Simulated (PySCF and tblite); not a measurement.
The numbers below are computed, except where a source is named.
C₆H₈ClNO, numbered as in [CH3:1][CH:2]([CH3:3])[c:4]1[n:5][c:6]([Cl:7])[cH:8][o:9]1.

Conformers came from 60 starts (ETKDG and KDG, MMFF94s, GFN2-xTB); geometries are GFN2-xTB. Energies: CAM-B3LYP-D3(BJ)/pcSseg-1 (IEF-PCM, tetrahydrofuran), with GFN2-xTB thermal terms (modes under about 100 cm⁻¹ blended into free rotors). Symmetry numbers and mirror images are counted. Conformers within 2.5 kcal/mol (GFN2-xTB free energy) were kept, 2 at most. Run with PySCF (density fitting) and tblite.

Rotational constants are equilibrium values for the commonest isotopes; dipoles come from the energy level named and are polarised by its solvent model.

Torsions listed: C1–C2–C4–O9.

| conformer | shape | symmetry | weight % |
| --- | --- | --- | --- |
| 1 | -61° | Cs | 50.8 |
| 2 | 119° | Cs | 49.2 |

Sets of constants, in random order:

```csv
set,A (MHz),B (MHz),C (MHz),abs μa (D),abs μb (D),abs μc (D)
P,3057,762,701,2.00,2.30,0.00
Q,3869,697,676,2.52,2.04,0.00
```

Problem. Match each set to its conformer.

Solution. P is conformer 2, Q is conformer 1.

Timing: the calculation behind this (17 atoms in its input) took 94 s of wall time on one thread of Arm Neoverse V1. The host was shared, so the time is rough.
